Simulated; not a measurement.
Values are calculated unless marked as measured or tabulated.
Cf+, configuration [Rn] 5f10 7s1. Code: a radial shooting solver on a logarithmic mesh with Libxc functionals. Model: scalar-relativistic Kohn-Sham, r2SCAN, spin-unpolarised, spherical densities, finite nucleus; meta-GGA in the generalised Kohn-Sham scheme; Fermi nuclear charge, rms radius 5.84 fm (estimated from 0.836 A^(1/3) + 0.57 fm).

Radial electron density D(r) = 4 pi r^2 rho(r):

r (bohr),D(r) (e/bohr)
0.002518,83.57
0.002955,95.76
0.003468,108.1
0.004069,119.9
0.004775,130.3
0.005604,138.5
0.006524,143.3
0.007656,144.8
0.008984,142.5
0.01054,137.3
0.01237,131.0
0.01452,126.5
0.01704,126.9
0.01999,134.9
0.02346,150.4
0.02754,170.4
0.03231,188.3
0.03762,196.4
0.04415,191.4
0.0518,175.6
0.06079,159.7
0.07134,156.1
0.08372,169.0
0.09825,186.9
0.1153,189.9
0.1353,168.8
0.1588,137.4
0.1848,121.4
0.2169,128.5
0.2545,141.4
0.2987,133.8
0.3505,102.4
0.4114,68.83
0.4827,51.61
0.5665,48.61
0.6648,46.53
0.7801,39.00
0.9155,29.33
1.066,21.99
1.251,16.61
1.468,12.28
1.722,8.276
2.021,4.918
2.372,2.609
2.784,1.322
3.267,0.7097
3.833,0.4146
4.498,0.2370
5.237,0.1206
6.146,0.04664
7.212,0.01333
8.463,0.002697
9.932,0.0003705

D(r) has 4 maxima, at r = 0.00753, 0.0385, 0.109, 0.265 bohr, and minima at 0.0156, 0.0680, 0.189 bohr, inside which lie 1.82, 10.73, 30.16 electrons.

Cost: the run behind this took 0.25 s of wall time on one thread (processor not recorded).
